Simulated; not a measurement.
`B[SiH2]OC`. Charge 0, multiplicity 1.

```xyz
11

B    -0.991   -1.975   -0.954
Si   -0.694   -0.269    0.044
O     0.864    0.248   -0.109
C     1.323    1.430    0.502
H    -0.135   -2.535   -1.571
H    -2.081   -2.471   -0.938
H    -1.633    0.785   -0.456
H    -1.029   -0.464    1.492
H     0.768    2.308    0.148
H     1.232    1.380    1.594
H     2.376    1.563    0.249
```

**Question.** What are the harmonic wavenumbers in cm⁻¹ at PBE0-D4/def2-TZVP (finite differences of forces, unscaled)? (Estimate.)

**Answer.** Computed: 84, 103, 144, 157, 258, 403, 573, 662, 739, 784, 888, 923, 934, 1145, 1169, 1181, 1213, 1480, 1494, 1496, 2152, 2160, 2588, 2676, 3007, 3066, 3118.

**Question.** Is this a minimum?

**Answer.** Yes, all 27 modes are real.

**Question.** Give the ideal-gas thermochemistry at 298.15 K and 1 bar (rigid rotor, harmonic oscillator; point group Cs, symmetry number 1).

**Answer.** Zero-point energy 206.9 kJ/mol; H(298) − E = 228.1 kJ/mol; entropy 339.3 J/(mol·K), of which translation 162.5, rotation 105.1, vibration 71.7; G(298) − E = 127.0 kJ/mol. Modes under 100 cm⁻¹ are hindered rotations or soft bends, so the harmonic entropy is rough.

**Question.** And at 400, 500, 600, 800 and 1000 K?

**Answer.** 
```
T (K)  H − E (kJ/mol)  S (J/mol/K)  G − E (kJ/mol)
  400           239.8        372.8            90.7
  500           253.2        402.6            51.9
  600           268.2        430.0            10.2
  800           302.2        478.7           -80.8
 1000           340.2        521.0          -180.8
```

Wall times of runs on this molecule (11 atoms): PBE0-D4/def2-TZVP relaxation, 22 s; PBE0-D4/def2-TZVP vibrational analysis, 2.2 min. They ran on 2 threads of Arm Neoverse V2. The hosts were shared, and the program was a development build.
